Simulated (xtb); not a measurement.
xtb was given this input:
```
$ xtb mol.xyz --gfn 0 --alpb cs2 --json

# file mol.xyz
20

C      2.65959853     0.31981790    -0.51708838
O      1.42608891     0.33433299     0.18513904
C      0.35802587    -0.10680283    -0.49433264
O      0.42075051    -0.49494876    -1.63071597
C     -0.90874807    -0.04760940     0.35209156
C     -1.14663063     1.40796673     0.76787169
C     -0.70468056    -0.92280920     1.59323199
C     -2.08515330    -0.56345970    -0.47481904
H      2.91882979    -0.70046035    -0.80731888
H      2.59040014     0.93251231    -1.41826051
H      3.40380986     0.72395988     0.16440464
H     -2.04615874     1.47492446     1.37569236
H     -1.27513290     2.03881900    -0.10917489
H     -0.30497609     1.78095682     1.34557483
H     -1.59744528    -0.89532781     2.21397325
H     -0.51645287    -1.95494588     1.30513262
H      0.13905713    -0.56420998     2.17700645
H     -2.99929554    -0.52861782     0.11246175
H     -2.21545976     0.04309556    -1.36728322
H     -1.90636200    -1.58840109    -0.78932378
```

Task: What is the computed partial charges in atom order (GFN0-xTB with ALPB(cs2) in xtb)?

Result: C1 -0.06, O2 -0.43, C3 0.59, O4 -0.67, C5 0.22, C6 -0.46, C7 -0.46, C8 -0.44, H9 0.11, H10 0.11, H11 0.10, H12 0.15, H13 0.15, H14 0.17, H15 0.15, H16 0.15, H17 0.17, H18 0.14, H19 0.16, H20 0.16

Task: Give the HOMO-LUMO gap at the level GFN0-xTB with ALPB(cs2).

Result: 4.49 eV

Though ALPB(cs2) was requested, xtb reports a solvation free energy of zero for this GFN0-xTB run, so neither the charges nor the gap should be taken as showing an effect of the solvent.
